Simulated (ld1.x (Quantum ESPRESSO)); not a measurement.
**Scattering properties, ultrasoft potential for Cm (Z = 96)**

ld1.x (Quantum ESPRESSO) 7.5 input, shortened:

```
&input
   title='Cm', zed=96., rel=0, dft='PBE', iswitch=3,
   config='[Rn] 5f7 6d1 7s1.75 7p0.25'
 /
 &inputp
   pseudotype=3, tm=.true., lloc=-2, rcloc=1.45,
   nlcc=.true.,
   which_augfun='PSQ', rmatch_augfun=1.15
 /
8
6S  1  0   2.00   0.00  2.10  2.85  0.0
7S  2  0   1.75   0.00  2.10  2.85  0.0
6P  2  1   6.00   0.00  2.60  2.85  0.0
7P  3  1   0.25   0.00  2.60  2.85  0.0
6D  3  2   1.00   0.00  1.90  2.45  0.0
6D  3  2   0.00   4.15  1.90  2.45  0.0
5F  4  3   7.00   0.00  1.10  1.40  0.0
5F  4  3   0.00   3.10  1.10  1.40  0.0
 &test
   configts(1)='5f7 6s2 6p6 6d1 7s1.75 7p0.25'
 /
```

The phase is arctan(r·u′/u) with u = r·R(r), unwrapped; energies in Ry, scanned from -5 to 5 Ry. A pole is an energy at which the radial function vanishes at the test radius. The pseudo phase is shifted by a multiple of π to meet the all-electron one at the reference energy, and phase errors are pseudo minus all-electron; the curves can meet again beyond the range given. Levels narrower than the energy grid can be missing from the lists of poles. Where the grid stepped over a known ghost or core level, its pole and its step of π were put in at the level’s energy.

| channel | radius (bohr) | reference energy (Ry) | poles, all-electron | poles, pseudo | unbroken range about the reference energy with phases within 0.05 rad | phase error 1 Ry above the reference energy (rad) |
| --- | --- | --- | --- | --- | --- | --- |
| s | 3.09 | -0.27 | -2.84, 2.81 | -2.84, -2.37, 2.95 | -2.4 to 4.9 | +0.008 |
| p | 3.09 | -0.11 | -1.62, 3.84 | -1.62, 2.81 | below 0.7 | -0.101 |
| d | 3.09 | -0.28 | 0.44 | 0.44 | the whole range | +0.002 |
| f | 3.09 | -1.11 | -1.08, 3.18 | -1.08, 3.18 | the whole range | -0.000 |

Note: ghost state, extra bound levels that the all-electron valence spectrum of the same l lacks: s at -32.3 eV (p, d not tested). A true bound ghost makes a file unfit for plane-wave use. Its overlap operator is not positive definite in a basis up to 400 Ry (lowest eigenvalue p -0.09, d -1.55), so the file is unfit for use: the generalised eigenproblem breaks down once the basis is large enough, and its test numbers describe a broken file.

Phases in the s channel:

| E (Ry) | all-electron | pseudo |
| --- | --- | --- |
| -5.00 | 1.405 | 4.546 |
| -4.48 | 1.389 | 4.531 |
| -3.96 | 1.366 | 4.507 |
| -3.44 | 1.311 | 4.452 |
| -2.92 | -1.382 | 1.760 |
| -2.40 | -1.743 | 1.371 |
| -1.88 | -1.804 | -1.802 |
| -1.36 | -1.869 | -1.868 |
| -0.84 | -1.974 | -1.974 |
| -0.32 | -2.216 | -2.216 |
| 0.20 | -3.040 | -3.036 |
| 0.72 | -4.130 | -4.122 |
| 1.24 | -4.463 | -4.456 |
| 1.76 | -4.592 | -4.585 |
| 2.28 | -4.663 | -4.655 |
| 2.80 | -4.712 | -4.701 |
| 3.32 | -4.751 | -4.738 |
| 3.84 | -4.789 | -4.770 |
| 4.36 | -4.832 | -4.802 |
| 4.88 | -4.890 | -4.839 |

Timing: the run behind this needed 4.3 s (wall time) on one thread (processor not recorded).
